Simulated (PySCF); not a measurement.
One of the candidates below gave these computed data.

All candidates are C5H15PSi2.

| technique | computed result |
| --- | --- |
| 1H NMR | chemical shifts (computed TMS as zero) by class: 4.25 (1 H), 3.42 (3 H), 2.01 (2 H), 1.34 (2 H), 1.25 (2 H), 1.21 (2 H), 1.01 (3 H) ppm [GIAO PBE0/pcSseg-1] |
| NMR, other nuclei | isotropic shieldings of nuclei other than C and H, by class: 398 (1 Si), 474 (1 Si), 378 (1 P) ppm [GIAO PBE0/pcSseg-1] |
| Rotational structure | rotational constants A, B, C: 1.915, 0.710, 0.695 GHz [GFN2-xTB] |
| 13C NMR | chemical shifts (computed TMS as zero) by class: 32.7 (2 C), 17.7 (1 C), 10.4 (2 C) ppm [GIAO PBE0/pcSseg-1] |
| Dipole | 0.75 D [PBE0/pcSseg-1] |

Gas-phase values; electronic properties from PySCF, density fitting. Levels stand in brackets. Isolated species at its GFN2-xTB geometry (one conformer only). GFN2-xTB frequencies show an imaginary mode (43i cm⁻¹), so this geometry is no minimum at that level. Each NMR value is the plain mean over a class of atoms that symmetry, rotation or inversion makes alike.

Question: Which candidate is it?
A. `[SiH3]P[SiH2]C1CCCC1`
B. `CC(C)[SiH2]/C=C\[SiH2]P`
C. `CP1CC[SiH]([SiH3])CC1`
D. `[SiH3][Si@H](P)C1CCCC1`

Answer: C. It is `CP1CC[SiH]([SiH3])CC1`. Numbering: `[CH3:1][P:2]1[CH2:3][CH2:4][SiH:5]([SiH3:6])[CH2:7][CH2:8]1`. 5 carbons fall into 3 classes; from least to most shielded: ring sp3 carbon bound to phosphorus [C3/C8] (32.7 ppm, 2 C), chain sp3 carbon bound to phosphorus [C1] (17.7 ppm), ring sp3 carbon bound to silicon [C4/C7] (10.4 ppm, 2 C). Hydrogen classes from least to most shielded: 1 H on an SiH silicon, Si5 (4.25 ppm), 3 H on an SiH3 silicon, Si6 (3.42 ppm), 2 H on 2 like atoms (sp3 carbon bound to phosphorus), C3/C8 (2.01 ppm), 2 H on 2 like atoms (sp3 carbon bound to silicon), C4/C7 (1.34 ppm), 2 H on 2 like atoms (sp3 carbon bound to phosphorus), C3/C8 (1.25 ppm), 2 H on 2 like atoms (sp3 carbon bound to silicon), C4/C7 (1.21 ppm), 3 H on an sp3 carbon bound to phosphorus, C1 (1.01 ppm). The other shieldings belong to: 398 ppm, SiH silicon [Si5]; 474 ppm, SiH3 silicon [Si6]; 378 ppm, phosphine phosphorus [P2]. The optimised geometry has point group Cs and is an asymmetric top.

The others, at the same levels:
- `CC(C)[SiH2]/C=C\[SiH2]P` fails: it has 4 carbon classes against 3; its computed 13C shifts are 158.6 (1 C), 154.2 (1 C), 20.9 (2 C), 17.5 (1 C) ppm, 1H shifts are 7.49 (1 H), 7.32 (1 H), 4.52 (2 H), 4.39 (2 H), 1.22 (2 H), 1.15 (1 H), 1.13 (6 H) ppm and rotational constant A is 2.135 GHz (against 1.915 GHz).
- `[SiH3]P[SiH2]C1CCCC1` fails: its computed 13C shifts are 34.2 (2 C), 30.5 (1 C), 27.9 (2 C) ppm, 1H shifts are 4.25 (2 H), 4.08 (3 H), 1.90 (2 H), 1.85 (2 H), 1.71 (2 H), 1.11 (2 H), 0.89 (1 H), 0.30 (1 H) ppm and rotational constant A is 3.549 GHz (against 1.915 GHz).
- `[SiH3][Si@H](P)C1CCCC1` fails: it has 5 carbon classes against 3; its computed 13C shifts are 35.7 (1 C), 33.7 (1 C), 30.2 (1 C), 29.4 (1 C), 27.7 (1 C) ppm, 1H shifts are 5.02 (1 H), 3.36 (3 H), 2.00 (1 H), 1.93 (1 H), 1.89 (1 H), 1.85 (1 H), 1.76 (1 H), 1.44 (1 H), 1.16 (1 H), 1.12 (2 H), 1.11 (1 H), 1.03 (1 H) ppm and rotational constant A is 1.477 GHz (against 1.915 GHz).

Each candidate is one conformer, not necessarily the lowest. Dipoles, sizes and rotational constants follow the conformer. The torsions of the flexible species, by atom-mapped SMILES:
- `[CH3:1][CH:2]([CH3:3])[SiH2:4]/[CH:5]=[CH:6]\[SiH2:7][PH2:8]`: C1–C2–Si4–C5 57°, C2–Si4–C5–C6 99°, C5–C6–Si7–P8 79°, H–P8–Si7–C6 -49°, H–P8–Si7–C6 44°

The conformers of `CP1CC[SiH]([SiH3])CC1`, `[SiH3]P[SiH2]C1CCCC1` and `[SiH3][Si@H](P)C1CCCC1` aren't listed.

Run times: 4 timed runs behind this (PBE0/pcSseg-1 NMR shielding; inputs of 23 atoms) needed 43 s to 2.4 min of wall time each, on one thread of Arm Neoverse N1 (where recorded). Some hosts were shared, so the times are rough.
